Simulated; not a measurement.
Consider the formal loss of a carbene: `CC1[SiH2][SiH2]1` → `C1[SiH2][SiH2]1` + `[CH2]` (triplet).

Gas-phase electronic energies from the program, PBE0-D4/def2-TZVP geometries. CCSD(T)/CBS is the MP2 limit (def2-TZVPP, def2-QZVPP) plus CCSD(T) − MP2 in def2-TZVPP, frozen cores. This one scheme is used for every species. Functionals use def2-TZVPP. B3LYP here is the variant with VWN-RPA as its local correlation; programs differ in this. Triplets are unrestricted, without spin–orbit coupling.

```json
{"level": "PBE-D4", "ΔE (kJ/mol)": "433.1", "difference from CCSD(T)/CBS": "7.5"}
{"level": "r2SCAN-D4", "ΔE (kJ/mol)": "401.4", "difference from CCSD(T)/CBS": "-24.2"}
{"level": "PBE0-D4", "ΔE (kJ/mol)": "423.5", "difference from CCSD(T)/CBS": "-2.1"}
{"level": "B3LYP-D4", "ΔE (kJ/mol)": "418.6", "difference from CCSD(T)/CBS": "-7.0"}
{"level": "ωB97X-V", "ΔE (kJ/mol)": "434.5", "difference from CCSD(T)/CBS": "8.9"}
{"level": "ωB97M-V", "ΔE (kJ/mol)": "426.3", "difference from CCSD(T)/CBS": "0.7"}
{"level": "B2PLYP", "ΔE (kJ/mol)": "414.4", "difference from CCSD(T)/CBS": "-11.2"}
{"level": "PBE", "ΔE (kJ/mol)": "425.3", "difference from CCSD(T)/CBS": "-0.3"}
{"level": "r2SCAN", "ΔE (kJ/mol)": "399.3", "difference from CCSD(T)/CBS": "-26.3"}
{"level": "PBE0", "ΔE (kJ/mol)": "416.7", "difference from CCSD(T)/CBS": "-8.9"}
{"level": "B3LYP", "ΔE (kJ/mol)": "406.2", "difference from CCSD(T)/CBS": "-19.4"}
{"level": "HF/def2-TZVPP", "ΔE (kJ/mol)": "273.8", "difference from CCSD(T)/CBS": "-151.8"}
{"level": "MP2/def2-TZVPP", "ΔE (kJ/mol)": "428.1", "difference from CCSD(T)/CBS": "2.5"}
{"level": "SCS-MP2/def2-TZVPP", "ΔE (kJ/mol)": "428.1", "difference from CCSD(T)/CBS": "2.5"}
{"level": "CCSD/def2-TZVPP", "ΔE (kJ/mol)": "402.1", "difference from CCSD(T)/CBS": "-23.5"}
{"level": "CCSD(T)/def2-TZVPP", "ΔE (kJ/mol)": "414.2", "difference from CCSD(T)/CBS": "-11.4"}
{"level": "HF/def2-QZVPP", "ΔE (kJ/mol)": "273.8", "difference from CCSD(T)/CBS": "-151.8"}
{"level": "MP2/def2-QZVPP", "ΔE (kJ/mol)": "434.6", "difference from CCSD(T)/CBS": "9.0"}
{"level": "SCS-MP2/def2-QZVPP", "ΔE (kJ/mol)": "435.9", "difference from CCSD(T)/CBS": "10.3"}
{"level": "HF/CBS(def2)", "ΔE (kJ/mol)": "273.8", "difference from CCSD(T)/CBS": "-151.8"}
{"level": "MP2/CBS(def2)", "ΔE (kJ/mol)": "439.5", "difference from CCSD(T)/CBS": "13.9"}
{"level": "CCSD/CBS(def2)", "ΔE (kJ/mol)": "413.5", "difference from CCSD(T)/CBS": "-12.1"}
{"level": "CCSD(T)/CBS", "ΔE (kJ/mol)": "425.6", "difference from CCSD(T)/CBS": "0"}
```

Largest T1 diagnostic among the species: 0.013.

From PBE to PBE0 (25 % exact exchange), in def2-TZVPP and without D4, ΔE moves by −8.6 kJ/mol. The D4 term adds +12.4 kJ/mol with B3LYP and +6.8 kJ/mol with PBE0; it sums over pairs of atoms, weighted by their polarisabilities, and B3LYP, whose exchange is more repulsive, gets the larger term. In def2-TZVPP, CCSD(T) changes the Hartree–Fock value by +140.4 kJ/mol (the triples alone add +12.1 kJ/mol) and MP2 changes it by +154.3 kJ/mol.

CCSD(T)/CBS has its own doubt, a few kJ/mol and more with outer-core shells, so smaller differences from it don't rank the levels.

Wall times of runs on species here (3 to 12 atoms): PBE-D4/def2-TZVPP single point (3 runs), 0.5 to 2.8 s each on 2 to 4 threads; B97M-V/def2-TZVPP single point (2 runs), 1.1 to 6.5 s each on 2 threads; CCSD(T)/def2-QZVPP single point, 5.5 s on 2 threads; wB97M-V/def2-TZVPP single point (3 runs), 1.6 to 11 s each on 2 to 4 threads; MP2/def2-QZVPP single point (2 runs), 18 to 21 s each on 2 to 4 threads; PBE0-D4/def2-TZVP vibrational analysis (2 runs), 1.9 to 73 s each on 2 threads. They ran on various AMD EPYC processors. The hosts were shared, so the times are rough. The program was a development build.
